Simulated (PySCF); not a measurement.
Molecule: `C(#N)[Si@H](N)[SiH3]`, CH₆N₂Si₂.

Atoms are numbered as in `[N:1]#[C:2][Si@H:3]([NH2:4])[SiH3:5]`; H(Xn) means a hydrogen on atom n.

Geometry PBE0-D3(BJ)/def2-SVP throughout; GIAO in PySCF 2.14, gas phase, one conformer, non-relativistic; equivalent atoms averaged; functional PBE0.

(1) How do the absolute shieldings σ depend on the basis set? (ppm; last column core-seconds on shared hosts with different chips, so compare them loosely)

(2) Which nucleus moves most, in ppm?

(3) Taking the largest basis, pcSseg-2 (278 functions), as the yardstick, rank the others by their worst heavy-atom deviation.

Answers

(1) 
```csv
basis set,functions,N1,N4,C2,Si3,Si5,H(Si3),H(Si5),H(N4),core-s
STO-3G,39,33.3,331.3,132.0,558.5,600.7,29.81,30.62,33.72,2.4
6-31G,65,-60.7,266.9,75.7,484.1,517.5,27.74,29.12,32.86,4.7
pcSseg-0,65,-104.8,268.4,54.2,442.9,500.3,27.48,29.18,33.01,7.2
6-31G*,90,-54.2,255.6,78.5,462.3,482.1,26.92,28.15,31.86,6.1
def2-SVP,108,-64.6,260.3,74.5,474.9,502.3,26.55,27.70,31.05,6.8
cc-pVDZ,108,-61.6,263.2,76.9,476.0,502.8,26.49,27.70,31.03,14
pcSseg-1,129,-99.6,252.2,55.8,413.5,452.2,26.44,27.58,30.68,11
aug-cc-pVDZ,177,-55.8,259.0,71.3,468.2,507.3,26.24,27.59,30.91,28
"6-311+G(2d,p)",187,-84.4,247.9,58.8,404.6,446.0,26.28,27.59,31.11,15
def2-TZVP,203,-89.1,249.5,58.3,393.7,436.4,26.25,27.57,31.07,18
cc-pVTZ,242,-88.2,253.4,60.4,416.8,460.8,26.28,27.59,30.76,43
IGLO-III,253,-95.2,246.6,52.1,406.7,448.8,26.24,27.55,30.85,42
pcSseg-2,278,-99.2,247.4,51.5,402.9,444.8,26.27,27.55,30.55,25
```

(2) Si3 (silicon bonded to C, N, Si, H): from 393.7 ppm with def2-TZVP to 558.5 ppm with STO-3G. The smallest spread is 3.08 ppm, at H(Si5). Proton shifts span only some 12 ppm, so a few tenths of a ppm matter as much there as several ppm in carbon.

(3) IGLO-III 4.1 ppm (253 functions), def2-TZVP 10.1 ppm (203 functions), pcSseg-1 10.7 ppm (129 functions), 6-311+G(2d,p) 14.8 ppm (187 functions), cc-pVTZ 16.0 ppm (242 functions), pcSseg-0 55.6 ppm (65 functions), 6-31G* 59.5 ppm (90 functions), aug-cc-pVDZ 65.4 ppm (177 functions), def2-SVP 72.0 ppm (108 functions), cc-pVDZ 73.1 ppm (108 functions), 6-31G 81.3 ppm (65 functions), STO-3G 155.9 ppm (39 functions).

A small basis that lands close on one nucleus may do so by chance; judge by the trend and by all nuclei.
